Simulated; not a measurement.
Consider the homolysis of the O–Si bond: `C=C[SiH](O)O` → `[OH]`• + `C=C[SiH]O`•.

Calculated with an electronic-structure code (gas phase, PBE0-D4/def2-TZVP geometries, no zero-point term in ΔE). CCSD(T)/CBS adds triple-zeta CCSD(T) − MP2 to the extrapolated MP2 energy (def2 sets, frozen cores). This one scheme is used for every species. Functionals use def2-TZVPP. No spin–orbit coupling; open shells (•) take unrestricted orbitals. One conformer a species, not always the lowest.

```tsv
level	ΔE (kJ/mol)	difference from CCSD(T)/CBS
CAM-B3LYP-D4	559.4	-16.9
B2PLYP	556.3	-20.0
revPBE	513.8	-62.5
PBE0	539.7	-36.6
CCSD(T)/def2-SVP	531.0	-45.3
HF/def2-TZVPP	428.6	-147.7
MP2/def2-TZVPP	608.3	32.0
CCSD/def2-TZVPP	552.4	-23.9
MP2/def2-QZVPP	617.0	40.7
SCS-MP2/def2-QZVPP	606.4	30.1
CCSD(T)/CBS	576.3	0
```

Largest T1 diagnostic among the species: 0.027.

In def2-TZVPP, CCSD(T) changes the Hartree–Fock value by +132.8 kJ/mol (the triples alone add +9.0 kJ/mol) and MP2 changes it by +179.7 kJ/mol; breaking electron pairs costs correlation energy, which Hartree–Fock lacks. From r2SCAN to r2SCAN0 (25 % exact exchange), in def2-TZVPP and without D4, ΔE moves by −4.8 kJ/mol: exact exchange takes away binding that semilocal exchange gives to molecules.

CCSD(T)/CBS has its own doubt, a few kJ/mol and more with outer-core shells, so smaller differences from it don't rank the levels.

Wall-clock times of runs on species here (2 to 11 atoms): PBE0-D4/def2-TZVPP single point (3 runs), 0.41 to 3.2 s each; CCSD(T)/def2-TZVPP single point (3 runs), 1.1 s to 2.7 min each. They ran on 2 to 4 threads of AMD EPYC 7R13 or Arm Neoverse V2. The hosts were shared with other jobs. The program was a development build.
